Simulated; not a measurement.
Reaction (isomerisation): `C=[C]([AlH2])[SiH2]O` → `[CH2]1O[SiH2][CH2][AlH]1`

Program: an electronic-structure code. Geometries: PBE0-D4/def2-TZVP. ΔE: electronic, gas phase. CBS: MP2 limit from def2 TZ/QZ plus the TZ coupled-cluster correction, frozen cores. DFT in def2-TZVPP. B3LYP here is the variant with VWN-RPA as its local correlation; programs differ in this. One conformer a species, not always the lowest.

`C=[C]([AlH2])[SiH2]O`:

Z-matrix (Å, degrees):
```
Si
O 1 1.654
C 1 1.847 2 106.0
H 1 1.493 2 111.5 3 -120.4
H 1 1.493 2 109.3 3 120.3
H 2 0.957 1 117.8 3 -160.8
Al 3 1.947 1 123.3 2 52.1
C 3 1.342 1 119.6 2 -126.6
H 7 1.586 3 122.0 1 11.2
H 7 1.589 3 116.6 1 -170.7
H 8 1.092 3 122.9 1 -0.4
H 8 1.091 3 122.6 1 179.4
```

`[CH2]1O[SiH2][CH2][AlH]1`:

Cartesian coordinates in Å:
```
C -0.946 -0.472 1.280
O -0.423 -1.428 0.341
Si 0.815 -0.971 -0.664
C 0.511 0.822 -1.072
Al -0.616 1.304 0.456
H -0.464 -0.611 2.258
H -2.004 -0.707 1.438
H 0.782 -1.920 -1.805
H 2.130 -1.093 0.035
H -0.064 0.926 -2.001
H 1.419 1.419 -1.177
H -1.140 2.732 0.909
```

| level | ΔE (kJ/mol) | difference from CCSD(T)/CBS |
| --- | --- | --- |
| PBE-D4 | -52.5 | -17.9 |
| PBE0-D4 | -55.6 | -21.0 |
| B3LYP-D4 | -33.2 | 1.4 |
| ωB97X-V | -50.4 | -15.8 |
| ωB97M-V | -45.6 | -11.0 |
| PBE | -51.6 | -17.0 |
| PBE0 | -55.1 | -20.5 |
| B3LYP | -31.5 | 3.1 |
| MP2/def2-TZVPP | -37.7 | -3.1 |
| SCS-MP2/def2-TZVPP | -29.7 | 4.9 |
| CCSD/def2-TZVPP | -32.7 | 1.9 |
| HF/def2-QZVPP | -8.6 | 26.0 |
| MP2/def2-QZVPP | -38.4 | -3.8 |
| SCS-MP2/def2-QZVPP | -30.2 | 4.4 |
| MP2/CBS(def2) | -38.9 | -4.3 |
| CCSD/CBS(def2) | -34.0 | 0.6 |
| CCSD(T)/CBS | -34.6 | 0 |

Largest T1 diagnostic among the species: 0.012.

From PBE to PBE0 (25 % exact exchange), in def2-TZVPP and without D4, ΔE moves by −3.5 kJ/mol. In def2-TZVPP, CCSD(T) changes the Hartree–Fock value by −24.8 kJ/mol (the triples alone add −0.6 kJ/mol) and MP2 changes it by −29.1 kJ/mol.

CCSD(T)/CBS has its own doubt, a few kJ/mol and more with outer-core shells, so smaller differences from it don't rank the levels.

Wall-clock times of runs on species here (12 atoms): PBE-D4/def2-TZVPP single point (2 runs), 1.1 to 3 s each; B3LYP-D4/def2-TZVPP single point (2 runs), 2.1 to 5.5 s each; wB97M-V/def2-TZVPP single point (2 runs), 4.2 to 13 s each; B97M-V/def2-TZVPP single point, 11 s; PBE0-D4/def2-TZVP relaxation (2 runs), 14 s to 2.8 min each; PBE0-D4/def2-TZVP vibrational analysis, 2.9 min. They ran on 4 threads of AMD EPYC 9R45 (where recorded). Some hosts were shared, and the program was a development build.
